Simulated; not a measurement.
Ta(NSiMe3)(OH)3 (C₃H₁₂NO₃SiTa), relaxed as a singlet with RKS PBE0-D4/def2-SVP, starting from the GFN2-xTB geometry. Force threshold 0.03 eV/Å.

In the def2 sets Ta takes a core potential; there is no spin–orbit coupling. The relaxation made no stability test and no search for a lower SCF solution.

Start:

```xyz
21

Ta    0.175    1.517    2.107
N     0.009    0.465    0.629
Si   -0.078   -0.543   -0.761
C     0.487   -2.319   -0.309
C     1.067    0.147   -2.135
C    -1.876   -0.610   -1.422
H    -0.119   -2.725    0.495
H     0.407   -2.991   -1.157
H     1.519   -2.326    0.025
H     1.085   -0.505   -3.003
H     0.734    1.126   -2.464
H     2.085    0.251   -1.775
H    -2.544   -1.056   -0.691
H    -2.247    0.385   -1.641
H    -1.942   -1.198   -2.332
O     1.634    0.853    3.082
H     2.324    0.191    3.135
O    -1.453    1.350    3.040
H    -2.314    0.929    3.019
O     0.470    3.263    1.473
H     0.576    3.798    0.685
```

| step | energy (eV) | largest force component (eV/Å) | SCF passes |
| --- | --- | --- | --- |
| 1 | -20348.2774 | 3.031 | 19 |
| 2 | -20348.4381 | 0.722 | 26 |
| 3 | -20348.4565 | 0.249 | 22 |
| 4 | -20348.4667 | 0.120 | 21 |
| 5 | -20348.4733 | 0.226 | 20 |
| 6 | -20348.4779 | 0.066 | 21 |
| 7 | -20348.4786 | 0.006 | 21 |

Force components are those of the run's own axes.

End:

Cartesian coordinates in Å:
```
Ta 0.162 1.495 2.071
N 0.037 0.456 0.629
Si -0.066 -0.562 -0.780
C 0.506 -2.296 -0.328
C 1.040 0.143 -2.130
C -1.849 -0.614 -1.378
H -0.114 -2.712 0.482
H 0.442 -2.979 -1.191
H 1.552 -2.286 0.018
H 1.020 -0.486 -3.035
H 0.714 1.156 -2.415
H 2.083 0.209 -1.784
H -2.511 -1.031 -0.604
H -2.209 0.399 -1.621
H -1.951 -1.236 -2.282
O 1.605 0.865 3.155
H 2.237 0.147 3.079
O -1.484 1.399 3.040
H -2.310 0.929 2.913
O 0.494 3.291 1.507
H 0.601 3.716 0.653
```

By distances, no bond broke or formed. The bond that changes most is Ta1–N2, from 1.82 to 1.78 Å (atoms count from 1).

No frequencies were taken in this run, so the end may be a saddle point.

Hardware: 4 threads of Arm Neoverse V1 on a shared host. Wall time 50 s, peak host memory 0.75 GiB.
